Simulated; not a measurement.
Species: Pt72+. Configuration: 1s1 2s2 2p2 3d1 (not the ground configuration). Calculated with a radial shooting solver on a logarithmic mesh with Libxc functionals: scalar-relativistic Kohn-Sham, TASK exchange with Perdew-Wang LDA correlation, spin-polarised, spherical densities, finite nucleus; open shells are filled with parallel spins first (spin-orbit coupling, left out, can overturn this in heavy ions); meta-GGA in the generalised Kohn-Sham scheme; Fermi nuclear charge, rms radius 5.427 fm.

Local quantities along the radius. ELF = 1/(1 + alpha^2) is the electron localisation function; alpha = (tau - tau_W)/tau_unif compares the Pauli kinetic energy density with that of the uniform gas (summed over spins); r v_xc is r times the local exchange-correlation potential of spin up (hartree bohr, multiplicative part alone). tau is taken from the large components.

r (bohr)     ELF    alpha    r v_xc
0.0007122  1.000  0.01248   -0.2826
0.0008769  1.000  0.01289   -0.2733
0.00108    1.000  0.01349   -0.2729
0.001329   1.000  0.01434   -0.2797
0.00165    1.000  0.01557   -0.2930
0.002031   1.000  0.01723   -0.3111
0.002501   1.000  0.01956   -0.3336
0.003079   0.999  0.02290   -0.3593
0.003791   0.999  0.02779   -0.3863
0.004668   0.999  0.03522   -0.4118
0.005747   0.998  0.04700   -0.4316
0.007075   0.996  0.06670   -0.4425
0.008781   0.989   0.1035   -0.4536
0.01081    0.971   0.1716   -0.5131
0.01331    0.913   0.3083   -0.6885
0.01639    0.745   0.5850   -0.7891
0.02018    0.463    1.077   -0.5938
0.02484    0.277    1.615   -0.5552
0.03059    0.282    1.596   -0.7006
0.03766    0.474    1.054   -0.8379
0.04674    0.717   0.6288   -0.9194
0.05755    0.814   0.4776   -0.9927
0.07085    0.789   0.5165    -1.093
0.08724    0.608   0.8033    -1.056
0.1074     0.294    1.549   -0.7038
0.1322     0.120    2.713   -0.5608
0.1628     0.067    3.723   -0.4985
0.2005     0.037    5.081   -0.2309
0.2488     0.012    9.085  0.003774
0.3063     0.002    22.85   -0.1022
0.3771     0.000    88.98   -0.1051
0.4643     0.000    590.8  -0.03737

On this mesh the ELF has minima near r = 0.028 bohr, which separate the shells, and maxima near 0.064 (0.82).

Time and hardware: the run behind this took 0.13 s of wall time on one thread (processor not recorded).
